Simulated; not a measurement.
`Fc1ccsc1` and `OB(O)c1ccsc1` differ in one atom or group.

PBE0-D4/def2-TZVP geometries, multiplicity 1. Each molecule was computed in one conformer, which needn't be the lowest.

| property | `Fc1ccsc1` |
| --- | --- |
| HOMO–LUMO gap (B3LYP/def2-TZVPP) / eV | 5.97 |
| HOMO energy (ωB97M-V/def2-TZVPP) / eV | -9.08 |
| size of the dipole moment (ωB97M-V/def2-TZVPP) / D | 1.20 |
| HOMO–LUMO gap (PBE/def2-TZVPP) / eV | 4.44 |
| size of the dipole moment (PBE/def2-TZVPP) / D | 1.05 |
| LUMO energy (PBE0/def2-TZVPP) / eV | -0.58 |

Q: Give the same properties after the change, and the shifts. (Estimate.)

A: the program gave:
| property | `OB(O)c1ccsc1` | shift |
| --- | --- | --- |
| HOMO–LUMO gap (B3LYP/def2-TZVPP) / eV | 5.85 | -0.12 |
| HOMO energy (ωB97M-V/def2-TZVPP) / eV | -9.10 | -0.02 |
| size of the dipole moment (ωB97M-V/def2-TZVPP) / D | 1.38 | 0.18 |
| HOMO–LUMO gap (PBE/def2-TZVPP) / eV | 4.39 | -0.05 |
| size of the dipole moment (PBE/def2-TZVPP) / D | 1.34 | 0.29 |
| LUMO energy (PBE0/def2-TZVPP) / eV | -0.71 | -0.13 |

Dipoles are sizes alone; their direction can turn.

B3LYP here is the variant with VWN-RPA as its local correlation; programs differ in this.

Positive LUMOs are unbound, so they and the gaps depend on the basis.

Wall times of runs on species here (9 to 13 atoms): PBE0-D4/def2-TZVPP single point (2 runs), 3.7 to 3.9 s each on 2 threads, plus one NVIDIA H100 GPU for one of the runs; PBE0-D4/def2-TZVP vibrational analysis, 52 s on one NVIDIA H100 GPU, with 2 threads. The processor was AMD EPYC 7R13. The hosts and some GPUs were shared with other jobs. The program was a development build.
